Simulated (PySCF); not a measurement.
**Finite-field polarisability of O²⁺ (oxygen, charge +2)**

[He] 2s2 2p2, high-spin 3P determinant. Computed with PySCF 2.14 in x2c-QZVPPall with one added diffuse shell each of s, p, d, f type (8s5p4d3f1g, 73 functions), with scalar relativity by spin-free X2C-1e. Frozen: 1s2. Energy changes in a uniform field (μhartree):

```json
{"axis": "x", "F (au)": "0.01", "HF": "-95.631", "MP2": "-87.590", "CCSD": "-87.389", "CCSD(T)": "-87.371"}
{"axis": "x", "F (au)": "0.02", "HF": "-382.502", "MP2": "-350.405", "CCSD": "-349.571", "CCSD(T)": "-349.498"}
{"axis": "y", "F (au)": "0.011", "HF": "-105.113", "MP2": "-100.039", "CCSD": "-98.587", "CCSD(T)": "-98.535"}
{"axis": "y", "F (au)": "0.022", "HF": "-420.436", "MP2": "-400.164", "CCSD": "-394.344", "CCSD(T)": "-394.140"}
```

By symmetry the remaining axis equals y.

Task: Derive α along x at CCSD(T) from the two fields.

Result: With ΔE = −αF²/2 − γF⁴/24, α = −(16 ΔE(F) − ΔE(2F))/(6F²) = 1.747 bohr³.

Task: And the mean polarisability at each level?

Result: The components xx, yy, zz at CCSD(T) are 1.747, 1.629, 1.629, the third axis being equal by symmetry to one of the two computed. Means: HF 1.796, MP2 1.686, CCSD 1.669, CCSD(T) 1.668 bohr³.
